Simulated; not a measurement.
Basis-set extrapolation for C6H9N (`N#CC1CCCC1`) (PBE0-D4/def2-TZVP geometry, frozen core). Multiplicity 1, RHF reference.

```json
{"": "HF", "def2-TZVPP": "-287.000766", "def2-QZVPP": "-287.013005"}
{"": "MP2 correlation", "def2-TZVPP": "-1.186146", "def2-QZVPP": "-1.260542"}
{"": "CCSD(T) correlation", "def2-TZVPP": "-1.285828", "def2-QZVPP": "not run"}
```

Energies in hartree. Use E(X) = E(∞) + A·exp(−7.88·√X) for Hartree–Fock and E(X) = E(∞) + B·X^(−2.97) for correlation, with X = 3 and 4, and add CCSD(T) minus MP2 of the smaller set to the MP2 limit.

Task: What is the CCSD(T) energy at the basis-set limit?

Result: HF limit: -287.013005 + (-0.012239) × 0.13774 = -287.01469. MP2 limit: -1.260542 + (-0.074396) × 0.74074 = -1.31565. Higher-order term: -1.285828 − (-1.186146) = -0.09968. Total: -288.43002 hartree, 376.6 kJ/mol below CCSD(T)/def2-TZVPP.

Wall times of runs on this molecule (16 atoms): PBE0-D4/def2-TZVPP single point, 15 s; PBE0-D4/def2-TZVP vibrational analysis, 4.1 min. They ran on one NVIDIA H100 GPU, with 2 threads of AMD EPYC 7R13. The hosts and some GPUs were shared, and the program was a development build.
